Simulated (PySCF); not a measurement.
Compound: C₂H₁₃BGeO₂Si₂.
Geometry (PBE0-D3(BJ)/def2-SVP, Å), atoms numbered from 1 in this order:
```xyz
21
C2H13BGeO2Si2 angstrom
C     -2.671   -0.606    1.929
O     -2.106    0.198    0.929
B     -0.848    0.051    0.446
O     -0.432    0.892   -0.534
C     -1.270    1.894   -1.065
Si     0.525   -1.338    1.041
Si     2.534   -1.111   -0.163
Ge     2.445    0.507   -1.912
H     -3.007    0.029    2.764
H     -3.546   -1.139    1.526
H     -1.958   -1.350    2.321
H     -1.488    2.668   -0.313
H     -2.227    1.473   -1.412
H     -0.748    2.355   -1.914
H      0.819   -1.216    2.509
H      0.001   -2.732    0.843
H      3.644   -0.727    0.767
H      2.907   -2.428   -0.775
H      1.326    0.190   -2.921
H      2.241    1.931   -1.364
H      3.788    0.484   -2.677
```

Computed with PySCF at PBE0/pcSseg-1, non-relativistic, on one gas-phase PBE0-D3(BJ)/def2-SVP geometry that isn't relaxed in the solvent. The solvent is an IEF-PCM continuum (Bondi radii, 1.10 Å for H, scaled by 1.2). The model holds no explicit solvent molecules, cavitation or dispersion. Spin–orbit coupling is left out although an atom past zinc is present.

Gas phase at PBE0/pcSseg-1: HOMO -7.71 eV, LUMO -0.44 eV, dipole 2.95 D.

**Question.** What does the continuum do to the energy, the frontier levels and the dipole at PBE0/pcSseg-1 in chloroform and water?

**Answer.** 
```json
{"solvent": "chloroform", "ε": "4.711", "E(solvent) − E(gas) (kcal/mol)": "-1.79", "polarisation term (kcal/mol)": "-1.91", "distortion of the solute (kcal/mol)": "0.12", "HOMO (eV)": "-7.72", "LUMO (eV)": "-0.39", "dipole (D)": "3.35"}
{"solvent": "water", "ε": "78.36", "E(solvent) − E(gas) (kcal/mol)": "-2.52", "polarisation term (kcal/mol)": "-2.76", "distortion of the solute (kcal/mol)": "0.24", "HOMO (eV)": "-7.73", "LUMO (eV)": "-0.39", "dipole (D)": "3.48"}
```

The polarisation term is half the interaction of the solute with the surface charges that it induces; the rest is the cost of distorting the solute's density. The sum is the electrostatic part of solvation alone. From chloroform to water the lowering changes by a factor 1.41, Onsager's factor (ε − 1)/(2ε + 1) by 1.38 and ε itself by 16.6.

**Question.** Which radius a makes the point-dipole formula ΔE = −[(ε − 1)/(2ε + 1)]·μ²/a³ give the value in water, with the gas-phase dipole?

**Answer.** μ = 1.161 au and |ΔE| = 0.00402 Eh give a = 2.90 Å; the farthest nucleus lies 4.67 Å from the centroid of the nuclei, so such a sphere wouldn't even hold the nuclei. The formula assumes a rigid point dipole at the centre of a sphere.

**Question.** Give the dipole vector in the frame of the coordinates (D, pointing from negative to positive charge), gas and water.

**Answer.** Gas (-2.75, 0.50, 0.93), solvent (-3.24, 0.50, 1.17). Its length changes by +18 % and its direction by 2°.

**Question.** Which IAO charges (PBE0/pcSseg-1) respond most in chloroform (means over atoms taken as equivalent)?

**Answer.** 
```
      atoms                     environment  gas (e)  solvent (e)  change
        Si6                    SiH2 silicon   +0.217       +0.223  +0.006
      O2/O4              boron-bound oxygen   -0.382       -0.387  -0.005
      C1/C5                  methoxy carbon   -0.192       -0.196  -0.004
    H9 (×6)                 methyl hydrogen   +0.143       +0.147  +0.004
    H17/H18                   Si–H hydrogen   -0.084       -0.086  -0.002
         B3          three-coordinate boron   +0.267       +0.269  +0.002
H19/H20/H21                   Ge–H hydrogen   -0.073       -0.075  -0.002
    H15/H16                   Si–H hydrogen   -0.088       -0.089  -0.001
        Si7                    SiH2 silicon   +0.169       +0.169   0.000
        Ge8  germanium bonded to Si and 3 H   +0.200       +0.200   0.000
```

**Question.** Which Mayer bond orders change most in chloroform?

**Answer.** 
| bond | length (Å) | gas | solvent | change |
| --- | --- | --- | --- | --- |
| C1–O2 | 1.402 | 0.897 | 0.887 | -0.010 |
| O2–B3 | 1.355 | 1.157 | 1.163 | +0.006 |
| O4–C5 | 1.410 | 0.873 | 0.867 | -0.006 |
| B3–Si6 | 2.042 | 0.893 | 0.895 | +0.002 |
| C1–H10 | 1.101 | 0.967 | 0.965 | -0.002 |
| Si7–Ge8 | 2.384 | 0.894 | 0.893 | -0.001 |
| C1–H9 | 1.101 | 0.967 | 0.966 | -0.001 |
| C1–H11 | 1.103 | 0.946 | 0.945 | -0.001 |

Time and hardware: 3 timed runs behind this (PBE0/pcSseg-1 NMR shielding; inputs of 21 atoms) took 65 to 68 s of wall time each, on one thread of Arm Neoverse V2. The hosts were shared with other jobs.
